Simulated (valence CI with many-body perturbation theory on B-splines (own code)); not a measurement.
**Hs57+: calculated level list**

Method: configuration interaction combined with many-body perturbation theory (CI+MBPT): five valence electrons over a frozen Dirac-Fock core [Kr] 4d10, a basis of 7 s, 7 p, 7 d, 7 f, 4 g, 2 h functions for each j, with the one-electron correlation potential Σ1 (screened to all orders), the two-electron term Σ2, the three-electron term Σ3, Breit, model QED; selected single and double excitations, second order for the rest, scaled by the run's own slope (own B-spline code, finite nucleus).

No measured spectrum was set against this ion. As an estimate, large intervals hold to a few tenths of a per cent, small ones and those within an open d or f shell to about a per cent. Among the levels kept, up to 950 cm⁻¹ of a level comes from second order outside the variational space, and about a tenth of that is noise between levels of different J, which matters for small intervals. Only levels of the ground parity were solved; by the run's estimate the other parity begins above the list, which can be wrong where configurations are misplaced. The start configuration was taken from a lighter ion of the sequence.

Levels 136 to 180 of 193, with energies above the lowest level, (4f5/2^5) J=5/2. "Leading %" is the weight of the configuration and term that name the level; weights of strongly mixed levels are sums over their largest components and can fall short. In the jj column 3d3/2^4 stands for four electrons in 3d with j = 3/2. Lifetimes count E1, E2, E3, M1 and M2 decay at the calculated energies, and are blank where another channel may lead or the interval is too uncertain; long ones can be off by a factor of two.

| No. | Configuration | Term | J | E (cm⁻¹) | Leading % | Leading jj | Second component | Lifetime |
| --- | --- | --- | --- | --- | --- | --- | --- | --- |
| 136 | 4f5 | 4F° | 3/2 | 1072700 | 44 | 4f5/2^2 4f7/2^3 (96 %) | 17 % 4f5 4D° | 1.66 μs |
| 137 | 4f5 | 2I° | 11/2 | 1080300 | 50 | 4f5/2^2 4f7/2^3 (97 %) | 42 % 4f5 4G° | 1.59 μs |
| 138 | 4f5 | 4G° | 5/2 | 1091900 | 26 | 4f5/2^2 4f7/2^3 (92 %) | 26 % 4f5 4F° | 1.86 μs |
| 139 | 4f5 | 2K° | 13/2 | 1094400 | 49 | 4f5/2^2 4f7/2^3 (90 %) | 36 % 4f5 2I° |  |
| 140 | 4f5 | 2P° | 1/2 | 1102800 | 48 | 4f5/2^2 4f7/2^3 (71 %) | 41 % 4f5 4D° | 1.43 μs |
| 141 | 4f5 | 2G° | 7/2 | 1106800 | 46 | 4f5/2^2 4f7/2^3 (80 %) | 22 % 4f5 2F° | 2.44 μs |
| 142 | 4f5 | 2L° | 15/2 | 1111500 | 29 | 4f5/2 4f7/2^4 (75 %) | 24 % 4f5 6H° | 915 ns |
| 143 | 4f5 | 4I° | 13/2 | 1117800 | 40 | 4f5/2 4f7/2^4 (93 %) | 18 % 4f5 6H° | 668 ns |
| 144 | 4f5 | 2H° | 9/2 | 1124600 | 44 | 4f5/2^2 4f7/2^3 (82 %) | 36 % 4f5 2G° | 2.29 μs |
| 145 | 4f5 | 2K° | 15/2 | 1125900 | 64 | 4f5/2^2 4f7/2^3 (77 %) | 16 % 4f5 4I° | 1.96 μs |
| 146 | 4f5 | 4G° | 7/2 | 1129900 | 43 | 4f5/2^2 4f7/2^3 (86 %) | 24 % 4f5 2F° | 1.15 μs |
| 147 | 4f5 | 2F° | 5/2 | 1134500 | 73 | 4f5/2^2 4f7/2^3 (72 %) | 14 % 4f5 2D° |  |
| 148 | 4f5 | 4K° | 17/2 | 1141600 | 46 | 4f5/2 4f7/2^4 (99 %) | 23 % 4f5 2L° | 1.15 μs |
| 149 | 4f5 | 4G° | 7/2 | 1150100 | 33 | 4f5/2 4f7/2^4 (86 %) | 22 % 4f5 4F° | 669 ns |
| 150 | 4f5 | 2D° | 3/2 | 1150600 | 47 | 4f5/2^2 4f7/2^3 (59 %) | 18 % 4f5 4D° | 2.06 μs |
| 151 | 4f5 | 2M° | 19/2 | 1152900 | 43 | 4f5/2 4f7/2^4 (99 %) | 37 % 4f5 4L° | 1.35 μs |
| 152 | 4f5 | 2N° | 21/2 | 1153700 | 51 | 4f5/2 4f7/2^4 (99 %) | 31 % 4f5 4M° | 1.31 μs |
| 153 | 4f5 | 4G° | 11/2 | 1154300 | 35 | 4f5/2 4f7/2^4 (92 %) | 21 % 4f5 2H° | 952 ns |
| 154 | 4f5 | 2H° | 9/2 | 1156300 | 23 | 4f5/2 4f7/2^4 (92 %) | 18 % 4f5 4F° | 663 ns |
| 155 | 4f5 | 4D° | 5/2 | 1183400 | 34 | 4f5/2 4f7/2^4 (92 %) | 25 % 4f5 4F° | 765 ns |
| 156 | 4f5 | 4D° | 1/2 | 1183600 | 51 | 4f5/2 4f7/2^4 (76 %) | 30 % 4f5 2P° | 722 ns |
| 157 | 4f5 | 2G° | 9/2 | 1189100 | 46 | 4f5/2^2 4f7/2^3 (66 %) | 30 % 4f5 2H° | 1.66 μs |
| 158 | 4f5 | 2I° | 13/2 | 1189300 | 43 | 4f5/2 4f7/2^4 (97 %) | 28 % 4f5 4H° | 1.16 μs |
| 159 | 4f5 | 4G° | 11/2 | 1191700 | 32 | 4f5/2 4f7/2^4 (74 %) | 22 % 4f5 2H° | 986 ns |
| 160 | 4f5 | 2P° | 3/2 | 1195000 | 45 | 4f5/2^2 4f7/2^3 (57 %) | 19 % 4f5 2D° | 1.59 μs |
| 161 | 4f5 | 2H° | 11/2 | 1206800 | 47 | 4f5/2^2 4f7/2^3 (69 %) | 24 % 4f5 2I° | 1.70 μs |
| 162 | 4f5 | 2K° | 15/2 | 1211500 | 52 | 4f5/2 4f7/2^4 (90 %) | 28 % 4f5 2L° | 1.32 μs |
| 163 | 4f5 | 2G° | 9/2 | 1212300 | 27 | 4f5/2 4f7/2^4 (69 %) | 25 % 4f5 2H° | 1.03 μs |
| 164 | 4f5 | 2F° | 7/2 | 1212700 | 50 | 4f5/2 4f7/2^4 (90 %) | 21 % 4f5 2G° | 1.25 μs |
| 165 | 4f5 | 2F° | 5/2 | 1219400 | 49 | 4f5/2 4f7/2^4 (96 %) | 29 % 4f5 2D° | 1.16 μs |
| 166 | 4f5 | 2D° | 3/2 | 1222400 | 31 | 4f5/2 4f7/2^4 (85 %) | 18 % 4f5 2P° | 883 ns |
| 167 | 4f5 | 2H° | 9/2 | 1226500 | 38 | 4f5/2 4f7/2^4 (87 %) | 30 % 4f5 2G° | 1.12 μs |
| 168 | 4f5 | 2F° | 5/2 | 1238600 | 24 | 4f5/2 4f7/2^4 (92 %) | 23 % 4f5 4G° | 614 ns |
| 169 | 4f5 | 2P° | 3/2 | 1240000 | 41 | 4f5/2 4f7/2^4 (58 %) | 38 % 4f5 2D° | 1.51 μs |
| 170 | 4f5 | 2H° | 11/2 | 1248300 | 53 | 4f5/2 4f7/2^4 (96 %) | 19 % 4f5 2I° | 1.22 μs |
| 171 | 4f5 | 2I° | 13/2 | 1254500 | 30 | 4f5/2 4f7/2^4 (95 %) | 24 % 4f5 4I° | 1.12 μs |
| 172 | 4f5 | 4D° | 7/2 | 1264900 | 19 | 4f5/2 4f7/2^4 (90 %) | 18 % 4f5 2G° | 770 ns |
| 173 | 4f5 | 2D° | 5/2 | 1293300 | 51 | 4f5/2^2 4f7/2^3 (76 %) | 38 % 4f5 2F° | 2.43 μs |
| 174 | 4f5 | 2F° | 7/2 | 1294000 | 37 | 4f5/2 4f7/2^4 (63 %) | 21 % 4f5 4D° | 1.03 μs |
| 175 | 4f5 | 2H° | 11/2 | 1296600 | 54 | 4f5/2 4f7/2^4 (91 %) | 23 % 4f5 2I° | 1.07 μs |
| 176 | 4f5 | 2L° | 17/2 | 1299800 | 56 | 4f5/2 4f7/2^4 (96 %) | 23 % 4f5 2M° | 1.06 μs |
| 177 | 4f5 | 2F° | 7/2 | 1302400 | 39 | 4f5/2^2 4f7/2^3 (54 %) | 29 % 4f5 2G° | 1.23 μs |
| 178 | 4f5 | 2I° | 13/2 | 1309500 | 48 | 4f5/2 4f7/2^4 (97 %) | 28 % 4f5 2K° | 1.08 μs |
| 179 | 4f5 | 4F° | 9/2 | 1314500 | 27 | 4f5/2 4f7/2^4 (96 %) | 26 % 4f5 4G° | 980 ns |
| 180 | 4f5 | 2K° | 15/2 | 1321500 | 51 | 4f5/2 4f7/2^4 (94 %) | 20 % 4f5 2L° | 1.16 μs |

Where two levels of one J and parity lie close, their mixing, g and order are uncertain.

Run time: the calculation behind this took 6.2 min on one thread of Intel Xeon at 2.3 GHz. The host was shared, so the time is rough.
